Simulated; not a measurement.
Rn16+, 70 electrons, occupied as [Xe] 4f14 5d2. All-electron calculation, scalar-relativistic Kohn-Sham, PBEsol, spin-polarised, spherical densities, finite nucleus; open shells are filled with parallel spins first (spin-orbit coupling, left out, can overturn this in heavy ions); Fermi nuclear charge, rms radius 5.6915 fm. Program: a radial shooting solver on a logarithmic mesh with Libxc functionals.

Local quantities along the radius. ELF = 1/(1 + alpha^2) is the electron localisation function; alpha = (tau - tau_W)/tau_unif compares the Pauli kinetic energy density with that of the uniform gas (summed over spins). tau is taken from the large components.

```
   r/bohr * ELF (the largest magnitude, 0.999, reaches the edge; | marks zero)
 0.001142 |                                                      *
 0.001308 |                                                      *
 0.001499 |                                                      *
 0.001717 |                                                      *
 0.001967 |                                                      *
 0.002254 |                                                      *
 0.002582 |                                                      *
 0.002935 |                                                      *
 0.003362 |                                                      *
 0.003852 |                                                      *
 0.004413 |                                                      *
 0.005056 |                                                      *
 0.005793 |                                                     *
 0.006637 |                                                     *
 0.007604 |                                                     *
 0.008642 |                                                   *
 0.009901 |                                                 *
  0.01134 |                                             *
    0.013 |                                       *
  0.01489 |                               *
  0.01706 |                       *
  0.01954 |                  *
  0.02239 |                  *
  0.02545 |                    *
  0.02916 |                          *
   0.0334 |                                *
  0.03827 |                                      *
  0.04384 |                                        *
  0.05023 |                                       *
  0.05755 |                                  *
  0.06593 |                          *
  0.07494 |                    *
  0.08585 |                  *
  0.09836 |                       *
   0.1127 |                               *
   0.1291 |                                     *
   0.1479 |                                      *
   0.1695 |                                *
   0.1942 |                     *
   0.2207 |               *
   0.2528 |                   *
   0.2896 |                              *
   0.3318 |                                     *
   0.3802 |                                      *
   0.4356 |                                  *
    0.499 |                         *
   0.5717 |                  *
   0.6498 |                   *
   0.7444 |                            *
   0.8529 |                                   *
   0.9771 |                                     *
    1.119 |                               *
    1.283 |                  *
    1.469 |      *
    1.684 |*
    1.913 *
    2.192 *
    2.511 *
```

On this mesh the ELF has minima near r = 0.022, 0.086, 0.22, 0.57 bohr, which separate the shells, and maxima near 0.044 (0.74), 0.15 (0.70), 0.38 (0.71), 0.98 (0.69).

Self-consistent cycle (total energy in hartree, residual of the potential): 1: -23298.05953, 7e+01; 2: -23407.31772, 4e+01; 3: -23456.54036, 3e+00; 4: -23457.60293, 2e+00; 5: -23457.49757, 7e-02; 6: -23457.49756, 3e-02; 7: -23457.49793, 9e-04; 8: -23457.49798, 2e-04; 9: -23457.49799, 8e-06; 10: -23457.49799, 4e-06; 11: -23457.49799, 2e-06; 12: -23457.49799, 2e-07; 13: -23457.49799, 3e-08; 14: -23457.49799, 2e-09.

Time and hardware: the run behind this took 0.34 s of wall time on one thread (processor not recorded).
